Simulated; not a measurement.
V(CH2)F3 (CH₂F₃V), relaxed as a singlet with RKS r2SCAN-D4/def2-SVP, starting from the GFN2-xTB geometry. Force threshold 0.02 eV/Å.

The restricted singlet is unstable towards broken spin symmetry at other levels; at r2SCAN-D4/def2-SVP this wasn't settled.

Start:

```xyz
7

V     0.707   -0.267   -0.373
C    -0.716    0.478    0.507
H    -1.427    1.151    0.021
H    -0.976    0.227    1.538
F     1.575   -0.711    0.899
F     0.846    0.799   -1.562
F    -0.008   -1.677   -1.029
```

Task: Estimate the energy that the relaxation releases and the steps that it takes.

Result: 17.2 kcal/mol, in 7 steps; 18 s on 4 threads of Arm Neoverse V2 on a shared host. No frequencies were taken in this run, so the end may be a saddle point.

Task: Does the start keep its bonding and symmetry?

Result: By distances, no bond broke or formed. The bond that changes most is V1–F5, from 1.60 to 1.70 Å (atoms count from 1). Point group Cs at the start, Cs at the end, both within 0.05 Å.

Task: Predict the relaxed structure.

Result: 
```xyz
7

V     0.5768   -0.2511   -0.3250
C    -0.7776    0.4915    0.5327
H    -1.4685    1.1715    0.0114
H    -1.0039    0.2164    1.5741
F     1.7135   -0.7147    0.8562
F     0.9826    0.7962   -1.6060
F    -0.0229   -1.7098   -1.0434
```
Bond lengths: 3 × F–V 1.70 to 1.73 Å; 1 × C–V 1.77 Å; 2 × C–H 1.10 Å.
